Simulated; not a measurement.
C2H6N, charge +1, singlet, at a GFN2-xTB geometry of the parent state (a state made from the parent by changing its charge); MP2/6-31G*.

The program was given this input:
Input:
```yaml
crystal:
  periodic: [false, false, false]
  atoms:
    - {symbol: C, position_ang: [1.21038693, -0.06406637, -0.15447247]}
    - {symbol: N, position_ang: [-0.03444764, 0.29146863, -0.69345432]}
    - {symbol: C, position_ang: [-1.17764586, 0.09419832, 0.09441112]}
    - {symbol: H, position_ang: [1.69188543, -0.78651789, -0.82594247]}
    - {symbol: H, position_ang: [1.17367087, -0.48123491, 0.86338227]}
    - {symbol: H, position_ang: [1.86282087, 0.81854994, -0.16149219]}
    - {symbol: H, position_ang: [-0.98869500, -0.34877932, 1.08415297]}
    - {symbol: H, position_ang: [-1.88247399, -0.53875757, -0.45942133]}
    - {symbol: H, position_ang: [-1.68933161, 1.05710944, 0.22084392]}
basis:
  gaussian:
    orbitals: 6-31G*
total_charge: 1
magnetization: {spin_polarized: false}
correlation: {method: mp2}
```

The log (banner, timings and long lists left out):

```
Functional definition: HF
621 factors; integrals over basis functions are off by at most 5.5e-4 eV
mean field evaluation 1: about -3624.3125 eV, gradient 2.9e1 eV
mean field evaluation 2: about -3624.3094 eV, gradient 2.9e1 eV
mean field evaluation 4: about -3627.0241 eV, gradient 3.5e0 eV
mean field evaluation 8: about -3627.1291 eV, gradient 9.1e-2 eV
mean field -3627.12916453 eV, -133.2945382401 hartree, gradient 1.6e-6 eV, S^2 0.000000; 0 other end points of the search recorded, 0 dependent functions left out; unrestricted orbitals would lower it
mean field evaluation 16: about -3627.4853 eV, gradient 4.6e-1 eV
3 core orbitals not correlated
reference -3627.12916453 eV, -133.2945382401 hartree; 9, 9 occupied and 45, 45 virtual orbitals, 621 factors
second order -10.67276307 eV of doubles, -0.00000000 eV of singles
Total energy: -3637.80192760 eV, -133.6867550487 hartree
```
